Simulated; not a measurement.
Reactions of `[OH][Al]([Cl])[Br]`.

Program: an electronic-structure code. Geometries: PBE0-D4/def2-TZVP. ΔE: electronic, gas phase. CCSD(T)/CBS is the MP2 limit (def2-TZVPP, def2-QZVPP) plus CCSD(T) − MP2 in def2-TZVPP, frozen cores. This one scheme is used for every species. DFT in def2-TZVPP. Elements past krypton have def2 core potentials. For Br, Ge, Sn, Te outer-core shells are correlated without core-valence functions, which leaves a few kJ/mol of doubt a bond. Scalar relativity is left out up to krypton. One conformer a species, not always the lowest.

| reaction | B2PLYP (kcal/mol) | PBE-D4 (kcal/mol) | r2SCAN-D4 (kcal/mol) | CCSD(T)/CBS(def2) (kcal/mol) |
| --- | --- | --- | --- | --- |
| `[OH][Al]([Cl])[Br]` + `[AlH2][BH][GeH3]` → `[AlH2][BH][Al]([Cl])[Br]` + `[OH][GeH3]` | 27.0 | 25.3 | 27.6 | 27.8 |
| `[OH][Al]([Cl])[Br]` + `F[C]1=[CH][AlH]1` → `[OH][Al]([F])[Br]` + `Cl[C]1=[CH][AlH]1` | -10.9 | -9.1 | -9.3 | -11.5 |
| `[OH][Al]([Cl])[Br]` + `N[SiH2][SiH](O)S` → `[NH2][Al]([Cl])[Br]` + `O[SiH2][SiH](O)S` | -1.1 | -0.4 | -0.8 | -0.8 |
| `[OH][Al]([Cl])[Br]` + `FC(Cl)(Br)Br` → `[Cl][Al]([Br])[Br]` + `OC(F)(Cl)Br` | -12.9 | -13.6 | -14.8 | -13.0 |
| `[OH][Al]([Cl])[Br]` + CH₃OH → `C[O][Al]([OH])[Cl]` + HBr | 5.3 | 6.8 | 6.2 | 6.7 |
| `[OH][Al]([Cl])[Br]` + `CC[SiH2][TeH]` → `C[CH2][Al]([Cl])[Br]` + `O[SiH2][TeH]` | 10.0 | 9.6 | 10.2 | 10.7 |
| `[OH][Al]([Cl])[Br]` + `O[CH2][SnH2][Cl]` → `O[CH2][Al]([OH])[Cl]` + `[Cl][SnH2][Br]` | 9.5 | 7.8 | 9.2 | 10.5 |
| 2 `[OH][Al]([Cl])[Br]` → `[Cl][Al]([Cl])[Br]` + `[OH][Al]([OH])[Br]` | 0.9 | 0.7 | 0.9 | 0.8 |
| `[OH][Al]([Cl])[Br]` + `N[Si](F)([SiH3])Cl` → `[NH2][Al]([OH])[Br]` + `F[Si]([SiH3])(Cl)Cl` | 8.3 | 7.6 | 8.4 | 8.4 |
| `[OH][Al]([Cl])[Br]` + `CC(O)[SiH3]` → `[CH3][Al]([Cl])[Br]` + `OC(O)[SiH3]` | 34.4 | 30.4 | 33.2 | 35.2 |

Largest T1 diagnostic: 0.015, for `F[C]1=[CH][AlH]1`.

Wall-clock times of runs on species here (2 to 12 atoms): PBE-D4/def2-TZVPP single point (30 runs), 0.4 to 5.5 s each; r2SCAN-D4/def2-TZVPP single point (30 runs), 0.75 to 11 s each; PBE0-D4/def2-TZVP relaxation (30 runs), 2.2 s to 1.8 min each; PBE0-D4/def2-TZVP vibrational analysis (25 runs), 3.5 s to 5.9 min each. They ran on 2 to 4 threads of various AMD EPYC, Arm Neoverse and Intel Xeon processors (where recorded). Some hosts were shared, and the program was a development build.
